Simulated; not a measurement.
Values are calculated unless marked as measured or tabulated.
Neutral uranium, 92 electrons, occupied as [Rn] 5f3 6d1 7s2.

Code: a radial shooting solver on a logarithmic mesh with Libxc functionals. Model: non-relativistic Kohn-Sham, LDA (Slater exchange, Perdew-Wang correlation), spin-unpolarised, spherical densities, point nucleus; relativity is left out, which matters for an element this heavy.

Energy parts (eV):
total: -698200.10
kinetic: 698005.57
electron-nucleus: -1656525.36
Hartree: 271884.39
exchange-correlation: -11564.69

Orbitals (lengths in bohr, moments of r in powers of bohr; <r^-3> diverges for s and p1/2):
orbital  occ.  eigenvalue (eV)       <r^4>      <r^2>      <r>  <r^-3>
1s          2        -100392.5   3.283e-07  0.0003612  0.01644       -
2s          2        -17409.27  0.00005138   0.005546  0.06882       -
2p          6        -16846.80  0.00003183   0.004071  0.05802   28120
3s          2        -4384.244    0.001654    0.03344   0.1714       -
3p          6        -4108.346    0.001434    0.03049   0.1625    6362
3d         10        -3591.285   0.0009158    0.02307   0.1408    1158
4s          2        -1102.821     0.03218     0.1507   0.3661       -
4p          6        -975.6146     0.03310     0.1512   0.3655    1639
4d         10        -738.0563     0.03449     0.1502   0.3617   273.5
4f         14        -408.9141     0.03558     0.1420   0.3488   70.12
5s          2        -240.1101      0.5708     0.6387   0.7564       -
5p          6        -190.9664      0.6947     0.6982   0.7891   391.0
5d         10        -105.1984       1.158     0.8776   0.8796   53.96
5f          3          -9.9692       8.989      2.072    1.306   6.737
6s          2         -36.0774       14.53      3.176    1.686       -
6p          6         -22.3788       24.78      4.066    1.901   62.82
6d          1          -3.8957       202.0      10.40    2.966   4.075
7s          2          -3.5650       894.6      24.21    4.635       -

The highest occupied level is 7s at -3.565 eV. Virial ratio -V/T = 2.00028. The electron density at the nucleus is 5.613e+05 e/bohr^3. For comparison, the ionisation energy in NIST's Atomic Spectra Database is 6.194 eV (measured). In exact Kohn-Sham theory the highest level is minus the ionisation energy, but local and semilocal functionals leave it too shallow, through self-interaction and a potential that decays too fast; potentials with the right tail come closer.

Beside tabulated values, note that spin-unpolarised runs miss the spin-polarisation part of the exchange energy of open shells.

The run behind this needed 0.16 s on one thread (processor not recorded).
